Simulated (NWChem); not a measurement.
System: AlH₂OClF₂; SMILES of its parts O.[Cl][Al]([F])[F]

The following NWChem deck was run.

```
start job
memory heap 200 mb stack 900 mb global 1100 mb
geometry units angstroms
  Al     0.184608     0.026192     0.234032
  F      1.766172    -0.478642     0.185498
  F     -0.343212     0.279626     1.786762
  Cl    -0.595956     1.011185    -1.355463
  O     -0.605290    -1.759752     0.225094
  H     -0.601806    -2.137450     1.111964
  H     -0.591001    -2.446415    -0.447724
end
basis spherical
  * library def2-svp
end
dft
  xc xpbe96 cpbe96
  disp vdw 4
  iterations 150
end
driver
  maxiter 120
end
task dft optimize
task dft freq
```

The level has its own optimisation; frequencies are unscaled.

Give the results of this calculation. (PBE-D3(BJ)/def2-SVP.) Quantities: r Al–F (Å); r Al–Cl (Å); r Al–O (Å); r H–O (Å); highest harmonic frequency (cm⁻¹); lowest (cm⁻¹); zero-point energy (kcal/mol); dipole (D).


- r Al–F (Å): 1.686
- r Al–Cl (Å): 2.103
- r Al–O (Å): 1.981
- r H–O (Å): 0.982
- highest harmonic frequency (cm⁻¹): 3712
- lowest (cm⁻¹): 105
- zero-point energy (kcal/mol): 19.8
- dipole (D): 4.82
